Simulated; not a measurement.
Reactions of `CSBS`.

Gas-phase electronic energies from the program, PBE0-D4/def2-TZVP geometries. CCSD(T)/CBS is the MP2 limit (def2-TZVPP, def2-QZVPP) plus CCSD(T) − MP2 in def2-TZVPP, frozen cores. This one scheme is used for every species. DFT in def2-TZVPP. def2 core potentials past Kr. For Cd, Ti outer-core shells are correlated without core-valence functions, which leaves a few kJ/mol of doubt a bond. Scalar relativity is left out up to krypton. Each species was taken in one conformer, which may not be the lowest.

```json
{"reaction": "`CSBS` + `CCO` → `CCOBS` + CH₃SH", "HF/CBS(def2) (kJ/mol)": "-66", "CCSD/CBS(def2) (kJ/mol)": "-50", "r2SCAN-D4 (kJ/mol)": "-42", "CCSD(T)/CBS(def2) (kJ/mol)": "-46"}
{"reaction": "`CSBS` + `CC` → `CCBSC` + H₂S", "HF/CBS(def2) (kJ/mol)": "78", "CCSD/CBS(def2) (kJ/mol)": "75", "r2SCAN-D4 (kJ/mol)": "83", "CCSD(T)/CBS(def2) (kJ/mol)": "76"}
{"reaction": "`CSBS` + H₂S → `SBS` + CH₃SH", "HF/CBS(def2) (kJ/mol)": "1", "CCSD/CBS(def2) (kJ/mol)": "5", "r2SCAN-D4 (kJ/mol)": "7", "CCSD(T)/CBS(def2) (kJ/mol)": "6"}
{"reaction": "`CSBS` + `[NH2][Cd][OH]` → `C[O][Cd][NH2]` + `SBS`", "HF/CBS(def2) (kJ/mol)": "43", "CCSD/CBS(def2) (kJ/mol)": "59", "r2SCAN-D4 (kJ/mol)": "56", "CCSD(T)/CBS(def2) (kJ/mol)": "61"}
{"reaction": "`CSBS` + `NCS` → `SBS` + `CSCN`", "HF/CBS(def2) (kJ/mol)": "-13", "CCSD/CBS(def2) (kJ/mol)": "-16", "r2SCAN-D4 (kJ/mol)": "-20", "CCSD(T)/CBS(def2) (kJ/mol)": "-16"}
{"reaction": "`CSBS` + `BS` → `BSBS` + CH₃SH", "HF/CBS(def2) (kJ/mol)": "21", "CCSD/CBS(def2) (kJ/mol)": "25", "r2SCAN-D4 (kJ/mol)": "33", "CCSD(T)/CBS(def2) (kJ/mol)": "26"}
{"reaction": "`CSBS` + `[OH][Ti]([SH])([Cl])[Cl]` → `C[S][Ti]([OH])([Cl])[Cl]` + `SBS`", "HF/CBS(def2) (kJ/mol)": "6", "CCSD/CBS(def2) (kJ/mol)": "0", "r2SCAN-D4 (kJ/mol)": "1", "CCSD(T)/CBS(def2) (kJ/mol)": "-2"}
{"reaction": "`CSBS` + NH₃ → `NBS` + CH₃SH", "HF/CBS(def2) (kJ/mol)": "-50", "CCSD/CBS(def2) (kJ/mol)": "-34", "r2SCAN-D4 (kJ/mol)": "-27", "CCSD(T)/CBS(def2) (kJ/mol)": "-29"}
```

Largest T1 diagnostic: 0.026, for `[OH][Ti]([SH])([Cl])[Cl]`, so its coupled-cluster energy is less sure.

Wall times of runs on species here (3 to 14 atoms): PBE0-D4/def2-TZVPP single point (18 runs), 0.25 to 5.5 s each on 2 to 4 threads, plus one NVIDIA H100 GPU for one of the runs; CCSD(T)/def2-QZVPP single point (6 runs), 6.5 s to 4.8 min each on 2 to 4 threads, plus one NVIDIA H100 GPU for one of the runs; PBE0-D4/def2-TZVP relaxation (18 runs), 0.6 s to 2.7 min each on 2 to 4 threads, plus one NVIDIA H100 GPU for one of the runs; PBE0-D4/def2-TZVP vibrational analysis (15 runs), 2.9 s to 3.9 min each on 2 to 4 threads. They ran on various AMD EPYC, Arm Neoverse and Intel Xeon processors (where recorded). Some hosts and some GPUs were shared, and the program was a development build.
